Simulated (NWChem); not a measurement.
# C$_{3}$H$_{6}$O$_{2}$; SMILES O1C(C)OC1

```xyz
11

C      0.2690    -1.7477     0.0000
C     -0.4432    -0.4274     0.0000
O     -0.0355     0.4661    -1.0245
C      0.2688     1.3832     0.0000
O     -0.0355     0.4661     1.0245
H      1.3565    -1.5900     0.0000
H     -0.0140    -2.3251     0.8927
H     -0.0140    -2.3251    -0.8927
H     -1.5459    -0.5668     0.0000
H      1.3266     1.7130     0.0000
H     -0.3981     2.2708     0.0000
```
Atoms are numbered in this order, from 1.

Program: NWChem. Pople sets run with spherical d functions. Geometry: optimised at PBE0/def2-SVP. B3LYP is NWChem's, with the RPA form of VWN correlation. GIAO values for the isolated, static molecule; σ is the absolute isotropic shielding, δ = σ(reference) − σ with the isolated reference molecule computed at the same levels (13C: tetramethylsilane, 1H: tetramethylsilane, 17O: water).

| level | δ C2 (ppm) | δ O3 (ppm) | δ C4 (ppm) | δ H6 (rotor mean) (ppm) | δ H9 (ppm) | δ H10 (ppm) | δ H11 (ppm) |
|---|---|---|---|---|---|---|---|
| PBE/pcSseg-1 | 119.4 | 88.5 | 109.7 | 1.43 | 6.66 | 6.24 | 6.59 |
| B3LYP/6-311G** | 115.4 | 89.4 | 105.3 | 1.41 | 6.46 | 5.97 | 6.31 |
| PBE0/pcSseg-1 | … | … | 105.0 | 1.46 | … | 5.94 | … |

Question: Fill in the missing entries.

Answer: 
- PBE0/pcSseg-1, δ C2 (ppm): 114.4
- PBE0/pcSseg-1, δ O3 (ppm): 76.0
- PBE0/pcSseg-1, δ H9 (ppm): 6.32
- PBE0/pcSseg-1, δ H11 (ppm): 6.26
